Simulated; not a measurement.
Reactions of `N=C(O)[SiH2][SiH3]`.

Calculated with an electronic-structure code (gas phase, PBE0-D4/def2-TZVP geometries, no zero-point term in ΔE). CCSD(T)/CBS is the MP2 limit (def2-TZVPP, def2-QZVPP) plus CCSD(T) − MP2 in def2-TZVPP, frozen cores. This one scheme is used for every species, atoms too. DFT in def2-TZVPP. B3LYP here is the variant with VWN-RPA as its local correlation; programs differ in this. Open shells (•) are unrestricted, without spin–orbit coupling. Spin–orbit coupling would lower the free atoms: a little for C, O, Si. Bonds to Se are less sure, by a few kJ/mol each and by 10 to 20 or more in all where they break to atoms, as the def2 sets lack core-valence functions. Scalar relativity is left out up to krypton. One conformer a species, not always the lowest.

| reaction | MP2/CBS(def2) (eV) | B3LYP-D4 (eV) |
| --- | --- | --- |
| `N=C(O)[SiH2][SiH3]` + BH₃ → `B[SiH2]C(=N)O` + SiH₄ | 0.39 | 0.35 |
| `N=C(O)[SiH2][SiH3]` → `N[SiH2]C1O[SiH2]1` | -1.01 | -0.61 |
| `N=C(O)[SiH2][SiH3]` + H₂ → `N=C(O)[SiH3]` + SiH₄ | -0.16 | -0.17 |
| `N=C(O)[SiH2][SiH3]` + HCl → `N=C(O)Cl` + disilane | 0.45 | 0.39 |
| `N=C(O)[SiH2][SiH3]` → C• + 7 H• + N• + O• + 2 Si• | 42.72 | 42.41 |
| `N=C(O)[SiH2][SiH3]` + H₂Se → `N=C(O)[SiH2][SeH]` + SiH₄ | -0.58 | -0.45 |
| `N=C(O)[SiH2][SiH3]` + `[CH3][AlH][OH]` → `[CH3][AlH][O][SiH2][SiH3]` + `N=CO` | -1.15 | -1.18 |
| `N=C(O)[SiH2][SiH3]` + `CC(F)S` → `CC(F)S[SiH3]` + `N=C(O)[SiH3]` | -0.57 | -0.46 |
| `N=C(O)[SiH2][SiH3]` → `N=C([SiH3])O[SiH3]` | -0.90 | -0.80 |
| `N=C(O)[SiH2][SiH3]` + `OBO` → `OBO[SiH2][SiH3]` + `N=CO` | -0.94 | -0.94 |

Problem. Give the CCSD(T)/CBS values in the same order. (Best estimate.)

Solution. The calculation gave: 0.35, -0.80, -0.17, 0.46, 42.34, -0.48, -1.15, -0.48, -0.82, -0.93 eV.

Largest T1 diagnostic: 0.015, for `N=C(O)[SiH2][SiH3]`.

Wall times of runs on species here (2 to 14 atoms): PBE0-D4/def2-TZVPP single point (20 runs), 0.05 to 7 s each on 2 to 4 threads; CCSD(T)/def2-QZVPP single point (7 runs), 0.15 s to 9.2 min each on 2 threads, plus one NVIDIA H100 GPU for one of the runs; PBE0-D4/def2-TZVP vibrational analysis (13 runs), 0.15 s to 10 min each on 2 to 4 threads; CCSD(T)/def2-TZVPP single point (20 runs), 0.1 s to 18 min each on 2 to 4 threads. They ran on various AMD EPYC, Arm Neoverse and Intel Xeon processors (where recorded). Some hosts and some GPUs were shared with other jobs. The program was a development build.
